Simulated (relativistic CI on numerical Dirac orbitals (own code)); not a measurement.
# Level scheme of Lr22+

Calculated at this level of theory: Dirac-Coulomb-Breit CI, orbitals from a KLI potential per configuration, model QED, unscaled Slater integrals (own radial code, finite nucleus).

Configurations in the expansion (outside the closed core [Xe] 4f14): 5d¹⁰5f6s², 5d¹⁰5f²6s, 5d¹⁰5f6s6p, 5d¹⁰6s²6p, 5d¹⁰5f6s6d, 5d¹⁰6s6p², 5d¹⁰6s²5g, 5d⁹5f²6s², 5d¹⁰5f²6d, 5d¹⁰6s²6d, 5d¹⁰5f6s6f, 5d¹⁰5f²5g, 5d¹⁰5f6p6d, 5d¹⁰5f6s6g, 5d¹⁰5f6s5g, 5d¹⁰5f5g6p, 5d¹⁰6s²7s, 5d⁹5f6s²5g, 5d¹⁰6s²6f, 5d¹⁰6s6p6f, 5d¹⁰5f6s7s, 5d¹⁰6s6d², 5d¹⁰5f³, 5d⁹5f⁴, 5d¹⁰5f6p², 5d¹⁰6p³, 5d¹⁰5g6p², 5d⁹5f²6p², 5d¹⁰5f²6p, 5d⁹5f³6p, 5d¹⁰6s6p6d, 5d¹⁰6p²6d, 5d¹⁰6p6d², 5d¹⁰6s5g6p, 5d¹⁰5g6p6d. Double excitations out of closed p, d and f shells are left out; levels of such configurations are missing from the list, as are those of other unlisted configurations, and high levels can miss mixing partners. Some configurations lack a partner that the ground configuration has and come out too high, among them 5d¹⁰6s²7s, 5d⁹5f6s²5g, 5d¹⁰6s²6f.

The lowest level is 5d¹⁰5f6s² ²F°5/2, with 99 % of that term; Hund's rules for 5d¹⁰5f6s² give ²F° with J = 5/2, in agreement.

| No. | Configuration | Term | J | E (cm⁻¹) | % | Lifetime (s) | jj configuration (%) |
| --- | --- | --- | --- | --- | --- | --- | --- |
| 1 | 5d¹⁰5f6s² | ²F° | 5/2 | 0 | 99 |  | 5f5/2 (99) |
| 2 | 5d¹⁰5f6s² | ²F° | 7/2 | 34384 | 99 | 2.13e-03 | 5f7/2 (99) |
| 3 | 5d¹⁰5f²6s | ⁴H | 7/2 | 74188 | 87 | 1.35e-04 | 5f5/2^2 6s (97) |
| 4 | 5d¹⁰5f²6s | ⁴H | 9/2 | 81697 | 58 | 7.08e-05 | 5f5/2^2 6s (91) |
| 5 | 5d¹⁰5f²6s | ⁴F | 3/2 | 87713 | 82 | 3.10e-06 | 5f5/2^2 6s (89) |
| 6 | 5d¹⁰5f²6s | ⁴F | 5/2 | 93673 | 61 | 3.74e-06 | 5f5/2^2 6s (85) |
| 7 | 5d¹⁰5f²6s | ⁴H | 11/2 | 108071 | 90 | 1.78e-03 | 5f5/2 5f7/2 6s (95) |
| 8 | 5d¹⁰5f²6s | ⁴H | 9/2 | 112103 | 36 | 6.26e-06 | 5f5/2 5f7/2 6s (93) |
| 9 | 5d¹⁰5f²6s | ⁴F | 7/2 | 113578 | 85 | 1.23e-05 | 5f5/2 5f7/2 6s (98) |
| 10 | 5d¹⁰5f²6s | ²H | 9/2 | 120752 | 57 | 8.03e-06 | 5f5/2 5f7/2 6s (95) |
| 11 | 5d¹⁰5f²6s | ²F | 5/2 | 123760 | 46 | 1.79e-06 | 5f5/2 5f7/2 6s (86) |
| 12 | 5d¹⁰5f²6s | ²G | 7/2 | 124532 | 51 | 3.15e-06 | 5f5/2 5f7/2 6s (92) |
| 13 | 5d¹⁰5f²6s | ⁴P | 1/2 | 127534 | 79 | 2.01e-01 | 5f5/2^2 6s (82) |
| 14 | 5d¹⁰5f²6s | ⁴H | 13/2 | 127793 | 81 | 5.47e-03 | 5f5/2 5f7/2 6s (54) |
| 15 | 5d¹⁰5f²6s | ⁴P | 5/2 | 139322 | 48 | 7.55e-06 | 5f5/2 5f7/2 6s (98) |
| 16 | 5d¹⁰5f²6s | ⁴P | 3/2 | 139829 | 59 | 1.54e-06 | 5f5/2 5f7/2 6s (91) |
| 17 | 5d¹⁰5f²6s | ²H | 11/2 | 140819 | 50 | 7.83e-03 | 5f5/2 5f7/2 6s (84) |
| 18 | 5d¹⁰5f²6s | ⁴P | 3/2 | 148799 | 37 | 1.01e-06 | 5f5/2 5f7/2 6s (84) |
| 19 | 5d¹⁰5f²6s | ²G | 9/2 | 150858 | 47 | 2.44e-06 | 5f7/2^2 6s (97) |
| 20 | 5d¹⁰5f²6s | ²I | 13/2 | 158273 | 81 | 1.44e-03 | 5f7/2^2 6s (54) |
| 21 | 5d¹⁰5f²6s | ²P | 1/2 | 159963 | 84 | 3.03e-03 | 5f5/2 5f7/2 6s (90) |
| 22 | 5d¹⁰5f²6s | ²F | 7/2 | 161611 | 66 | 4.81e-06 | 5f7/2^2 6s (94) |
| 23 | 5d¹⁰5f²6s | ²I | 11/2 | 163816 | 53 | 9.94e-04 | 5f7/2^2 6s (80) |
| 24 | 5d¹⁰5f²6s | ²D | 5/2 | 174141 | 49 | 7.88e-07 | 5f7/2^2 6s (98) |
| 25 | 5d¹⁰5f²6s | ²P | 3/2 | 184909 | 67 | 2.99e-07 | 5f7/2^2 6s (84) |
| 26 | 5d¹⁰5f³ | ⁴I° | 9/2 | 185773 | 71 | 2.30e-06 | 5f5/2^3 (92) |
| 27 | 5d¹⁰6s²6p | ²P° | 1/2 | 202979 | 99 | 2.79e-06 | 6p1/2 (99) |
| 28 | 5d¹⁰5f³ | ⁴F° | 3/2 | 208995 | 44 | 1.96e-07 | 5f5/2^3 (91) |
| 29 | 5d¹⁰5f³ | ⁴I° | 11/2 | 213059 | 91 | 4.01e-06 | 5f5/2^2 5f7/2 (97) |
| 30 | 5d¹⁰5f²6s | ²S | 1/2 | 221226 | 82 | 2.87e-04 | 5f7/2^2 6s (90) |
| 31 | 5d¹⁰5f³ | ⁴G° | 5/2 | 223189 | 48 | 7.41e-07 | 5f5/2^3 (82) |
| 32 | 5d¹⁰5f³ | ²G° | 9/2 | 227337 | 35 | 6.52e-07 | 5f5/2^2 5f7/2 (91) |
| 33 | 5d¹⁰5f³ | ⁴I° | 13/2 | 230659 | 68 | 3.24e-06 | 5f5/2^2 5f7/2 (69) |
| 34 | 5d¹⁰5f³ | ⁴S° | 3/2 | 234388 | 45 | 3.24e-07 | 5f5/2^2 5f7/2 (95) |
| 35 | 5d¹⁰5f³ | ⁴F° | 5/2 | 234914 | 60 | 3.70e-07 | 5f5/2^2 5f7/2 (94) |
| 36 | 5d¹⁰5f³ | ²G° | 7/2 | 236380 | 51 | 4.80e-07 | 5f5/2^2 5f7/2 (97) |
| 37 | 5d¹⁰5f³ | ²K° | 15/2 | 243248 | 41 | 1.00e-05 | 5f5/2^2 5f7/2 (68) |
| 38 | 5d¹⁰5f³ | ⁴G° | 7/2 | 245327 | 65 | 1.11e-06 | 5f5/2^2 5f7/2 (90) |
| 39 | 5d¹⁰5f³ | ²H° | 11/2 | 253744 | 44 | 1.42e-07 | 5f5/2^2 5f7/2 (76) |
| 40 | 5d¹⁰5f³ | ⁴D° | 1/2 | 254555 | 51 | 8.60e-07 | 5f5/2^2 5f7/2 (95) |
| 41 | 5d¹⁰5f³ | ⁴D° | 3/2 | 254937 | 41 | 1.93e-07 | 5f5/2^2 5f7/2 (80) |
| 42 | 5d¹⁰5f³ | ²K° | 13/2 | 255156 | 63 | 8.18e-07 | 5f5/2 5f7/2^2 (72) |
| 43 | 5d¹⁰5f³ | ⁴D° | 5/2 | 255784 | 39 | 2.12e-07 | 5f5/2^2 5f7/2 (89) |
| 44 | 5d¹⁰5f³ | ⁴F° | 9/2 | 256513 | 44 | 3.57e-07 | 5f5/2 5f7/2^2 (55) |
| 45 | 5d¹⁰5f6s6p | ⁴G | 5/2 | 263413 | 65 | 2.09e-09 | 5f5/2 6s 6p1/2 (99) |
| 46 | 5d¹⁰5f³ | ⁴G° | 9/2 | 265489 | 53 | 6.21e-07 | 5f5/2 5f7/2^2 (81) |
| 47 | 5d¹⁰5f³ | ²G° | 7/2 | 266865 | 46 | 3.61e-07 | 5f5/2 5f7/2^2 (96) |
| 48 | 5d¹⁰5f³ | ²L° | 15/2 | 267478 | 53 | 4.18e-05 | 5f5/2 5f7/2^2 (47) |
| 49 | 5d¹⁰5f³ | ²H° | 11/2 | 269928 | 72 | 5.30e-07 | 5f5/2 5f7/2^2 (70) |
| 50 | 5d¹⁰5f³ | ²D° | 3/2 | 271120 | 36 | 1.96e-07 | 5f5/2 5f7/2^2 (85) |
| 51 | 5d¹⁰5f³ | ²D° | 5/2 | 277756 | 72 | 2.67e-07 | 5f5/2 5f7/2^2 (94) |
| 52 | 5d¹⁰5f6s6p | ⁴G | 7/2 | 281488 | 44 | 2.19e-10 | 5f5/2 6s 6p1/2 (94) |
| 53 | 5d¹⁰5f³ | ²H° | 9/2 | 282968 | 60 | 2.33e-07 | 5f5/2 5f7/2^2 (71) |
| 54 | 5d¹⁰5f³ | ⁴G° | 11/2 | 283314 | 52 | 2.43e-07 | 5f5/2 5f7/2^2 (89) |
| 55 | 5d¹⁰5f³ | ²P° | 1/2 | 283917 | 50 | 1.41e-07 | 5f5/2 5f7/2^2 (95) |
| 56 | 5d¹⁰5f³ | ⁴D° | 7/2 | 286088 | 84 | 2.90e-07 | 5f5/2 5f7/2^2 (60) |
| 57 | 5d¹⁰5f6s6p | ⁴F | 3/2 | 287918 | 53 | 2.30e-10 | 5f5/2 6s 6p1/2 (98) |
| 58 | 5d¹⁰5f³ | ²I° | 13/2 | 288106 | 90 | 1.51e-07 | 5f5/2 5f7/2^2 (97) |
| 59 | 5d¹⁰5f6s6p | ²D | 5/2 | 290103 | 26 | 2.03e-10 | 5f5/2 6s 6p1/2 (94) |
| 60 | 5d¹⁰5f³ | ²D° | 3/2 | 291188 | 47 | 9.27e-08 | 5f5/2 5f7/2^2 (90) |
| 61 | 5d¹⁰5f³ | ²L° | 17/2 | 292301 | 100 | 2.71e-03 | 5f5/2 5f7/2^2 (100) |
| 62 | 5d¹⁰5f³ | ²F° | 5/2 | 297346 | 51 | 1.32e-07 | 5f5/2 5f7/2^2 (95) |
| 63 | 5d¹⁰5f³ | ²K° | 15/2 | 298487 | 56 | 2.61e-06 | 5f7/2^3 (73) |
| 64 | 5d¹⁰5f³ | ²G° | 9/2 | 299880 | 57 | 1.80e-07 | 5f7/2^3 (78) |
| 65 | 5d¹⁰5f6s6p | ⁴D | 7/2 | 302713 | 40 | 1.65e-09 | 5f7/2 6s 6p1/2 (97) |
| 66 | 5d¹⁰5f³ | ²D° | 3/2 | 313416 | 49 | 2.07e-07 | 5f7/2^3 (92) |
| 67 | 5d¹⁰5f³ | ²H° | 11/2 | 315635 | 57 | 1.82e-07 | 5f7/2^3 (84) |
| 68 | 5d¹⁰5f³ | ²F° | 7/2 | 316628 | 78 | 6.75e-08 | 5f5/2^2 5f7/2 (43) |
| 69 | 5d¹⁰5f³ | ²G° | 7/2 | 317031 | 66 | 3.72e-08 | 5f5/2 5f7/2^2 (83) |
| 70 | 5d¹⁰5f³ | ²G° | 9/2 | 319683 | 79 | 9.91e-08 | 5f5/2 5f7/2^2 (75) |

Energies count from the lowest computed level; ° marks odd parity; lifetimes are radiative, by E1, M1, E2, M2, E3 decay to levels of this space only. Filled j subshells are mostly left out of the jj labels.

The mean weight of the leading LS term, summed over parents, in these 70 levels is 61 %, and that of the leading jj configuration (from the same eigenvectors) 86 %, so jj coupling describes them better and the LS labels are nominal.

At this charge transitions that keep the count of f electrons are usually good to a few per cent. Terms inside the open d or f shell come out 10 to 20 % too wide with unscaled integrals. Levels that differ in their count of f electrons can be misplaced by several ten thousand cm⁻¹, since the correlation energy of f electrons is missing or only estimated; rates across such gaps can be off by orders of magnitude.

LS names give the leading component of a level, which can be under half, so a name can repeat, a term be missing and a line seem to break the LS rules.

The run behind this needed 16 s of wall time on one thread of Intel Xeon Platinum 8259CL (Skylake/Cascade Lake). The host was shared with other jobs.
